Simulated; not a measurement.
Two structures, one formula

The two ends of one reaction step of C2H9AlOS, closed shell (PBE0-D4/def2-TZVP).

A:

```xyz
14
angstrom
Al -0.3664 0.2682 -0.1676
C 1.0723 1.3966 0.5376
C -0.2015 -0.6706 -1.8833
O -1.9375 0.6455 0.4405
H 1.1756 -1.6700 1.8039
S -0.1293 -1.7512 1.4938
H 0.9060 1.6753 1.5828
H 2.0549 0.9181 0.4697
H 1.1406 2.3320 -0.0290
H 0.7777 -1.1479 -1.9960
H -0.3071 0.0251 -2.7232
H -0.9610 -1.4476 -2.0157
H -2.7287 0.3821 -0.0254
H -0.4954 -0.9556 2.5119
```

B:

```
14
angstrom
Al -0.9198 -0.7443 0.0065
C 1.4549 1.3219 0.7624
C -0.1533 -0.8191 -1.7756
O -2.0948 0.3766 0.5085
H 1.5915 0.3084 1.1441
S -0.4212 -2.2599 1.5000
H 2.0978 1.9963 1.3276
H 1.7257 1.3623 -0.2923
H 0.4181 1.6374 0.8957
H 0.8437 -1.2673 -1.7593
H -0.0718 0.1720 -2.2294
H -0.7730 -1.4321 -2.4378
H -2.4392 1.0681 -0.0537
H -1.2586 -1.7203 2.4031
```

Basis: def2-TZVPP; cores frozen in the correlated methods. B3LYP uses VWN-RPA correlation.

Task: Which structure is lower at CCSD(T), and by how much? (An estimate is asked for; the value comes from the calculation.)

Result: Computed: B, by 0.936 eV (electronic energy, against the other). By their contacts, A is C₂H₉AlOS ([CH3][Al]([CH3])([OH])[SH2]) and B is a complex of CH₅AlOS ([CH3][Al]([OH])[SH]) + CH₄.

All methods give the same order:

| method | E(B) − E(A) (eV) |
| --- | --- |
| SPW92 | -0.802 |
| PBE-D4 | -0.910 |
| BLYP-D4 | -0.944 |
| r2SCAN-D4 | -0.954 |
| B97M-V | -1.015 |
| PBE0-D4 | -0.926 |
| B3LYP-D4 | -0.958 |
| r2SCAN0-D4 | -0.959 |
| BHLYP-D4 | -0.981 |
| CAM-B3LYP-D4 | -0.942 |
| wB97X-V | -0.933 |
| wB97M-V | -0.923 |
| B2PLYP | -0.987 |
| PBE-QIDH | -0.948 |
| RPA on PBE | -0.894 |
| HF | -1.120 |
| MP2 | -0.962 |
| CCSD | -0.952 |
| CCSD(T) | -0.936 |

T1 diagnostic: at most 0.011.

Labels in which every atom is bracketed show which atoms are joined, not bond orders.

For scale, one of the runs: CCSD(T)/def2-TZVPP, 303 basis functions, launched by `dft run in.yaml --threads 8 --pin off --events-out ev --progress --plain --max-ram 19148MiB`. The run took 2.6 min on 8 CPU threads of an Arm Neoverse V2 (shared host), with 10 GiB of host memory at its peak.
